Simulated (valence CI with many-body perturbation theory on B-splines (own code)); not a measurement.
**Sensitivity of CI+MBPT for Au XLIX**

Calculated by relativistic CI+MBPT: three valence electrons over a frozen Dirac-Fock core [Ar] 3d10, a basis of 6 s, 6 p, 5 d, 3 f, 1 g functions for each j, with the one-electron correlation potential Σ1 (screened to all orders), the two-electron term Σ2, the three-electron term Σ3, Breit, model QED; selected single and double excitations, second order for the rest, scaled by the run's own slope (own B-spline code, finite nucleus).

No measured spectrum was set against this ion. As an estimate, large intervals hold to a few tenths of a per cent, small ones and those within an open d or f shell to about a per cent.

The reference run has the lowest level (4s^2 4p1/2) J=1/2 and an ionisation energy of 2708.94 eV. Its largest variational space holds 2832 state functions.

Levels are named by their leading jj configuration (3d3/2^4 stands for four electrons in 3d with j = 3/2), which in mixed levels can hold well under half, so a name can repeat and another be missing. Letters in brackets count levels of one name in rising energy.

Changed runs:
A. natural orbitals for correlation on → off
B. highest l in the core sums 6 → 3; three-electron term on → off
C. size limit of the variational space 10000 → 3000; second order for the rest on → off
D. box radius (bohr) 2.3389 → 0.27 (bad on purpose)

Excitation energies of the reference run in cm⁻¹, and shifts in cm⁻¹:

```
                     Level  Reference      A      B     C
        (4s 4p1/2^2) J=1/2     886438    -40   +221     0
        (4s^2 4p3/2) J=3/2    1123150    -68   +648     0
(4s 4p1/2 4p3/2) J=3/2 [a]    1889260   -563   +604  +0.1
    (4s 4p1/2 4p3/2) J=5/2    1964920   -243   +801  +0.4
(4s 4p1/2 4p3/2) J=3/2 [b]    2070240    +55   +827  +0.5
    (4s 4p1/2 4p3/2) J=1/2    2089650    +95   +680  +0.4
        (4s^2 4d3/2) J=3/2    2568020   +319   +394  +0.7
        (4s^2 4d5/2) J=5/2    2782080    +50   +736  +0.4
     (4p1/2^2 4p3/2) J=3/2    2955490   -108   +877  +0.1
        (4s 4p3/2^2) J=5/2    3075410   -174  +1415  +0.6
        (4s 4p3/2^2) J=1/2    3211790   +359  +1873  +0.3
        (4s 4p3/2^2) J=3/2    3242140   +224  +1431  +1.0
    Ionisation energy (eV)    2708.94  -0.10  +0.65     0
```

Run D: It gave no result. The program said: "index 3 is out of bounds for axis 0 with size 3".

Time and hardware: 5 timed runs behind this (1 unconverged or failed) lasted 0.2 to 11 s of wall time each (median 9.7 s), on one thread of AMD EPYC 9R45 (Zen 5). The hosts were shared with other jobs.
